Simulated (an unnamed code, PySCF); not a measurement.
Gas-phase reaction in SMILES: [C][C][CH2] + 5 [H][H] (H2) -> 3 C (CH4)
Each molecule is optimised on its own at B3LYP-D3(BJ)/def2-TZVP (unnamed code), one conformer each, not searched for the lowest. [C][C][CH2] stands for the carbene propadienylidene, H2C=C=C:, run as a closed-shell singlet. Its Hartree-Fock reference is unstable.

Property: energy of full hydrogenation (0 K, with B3LYP-D3(BJ) harmonic zero-point energies from PySCF), in kcal/mol. Correlated levels leave the core frozen unless marked. Spin-orbit coupling is left out. Non-relativistic. CBS(X,Y): correlation extrapolated as X^-3; Hartree-Fock from the larger set.

| level | program | energy of full hydrogenation (kcal/mol) |
|---|---|---|
| PBE-D3(BJ)/def2-TZVPD | unnamed code + dftd3 | -181.7 |
| BLYP/def2-TZVPD | unnamed code | -163.6 |
| BP86-D3(BJ)/def2-TZVPD | PySCF + dftd3 | (withheld) |
| r2SCAN-D3(BJ)/def2-TZVPD | unnamed code + dftd3 | -184.5 |
| PBE0-D4/def2-TZVPD | unnamed code + dftd4 | -192.9 |
| r2SCANh-D4/def2-TZVPD | unnamed code + dftd4 | -188.2 |
| r2SCAN0/def2-TZVPD | unnamed code | -193.6 |
| HSE06/def2-TZVPD | unnamed code | -192.8 |
| CAM-B3LYP-D4/def2-TZVPD | unnamed code + dftd4 | -186.8 |
| RPA@PBE/cc-pVTZ | unnamed code | -168.8 |
| SCS-MP2/6-31G* | unnamed code | -177.8 |
| SCS-MP2/aug-cc-pVTZ | unnamed code | -181.2 |
| SCS-MP2/cc-pVTZ | unnamed code | -181.9 |
| CCSD(T)/CBS(cc-pVTZ,cc-pVQZ) | unnamed code | -180.8 |

### Question
Fill in the missing entries.

### Answer

- BP86-D3(BJ)/def2-TZVPD, energy of full hydrogenation (kcal/mol): -175.4
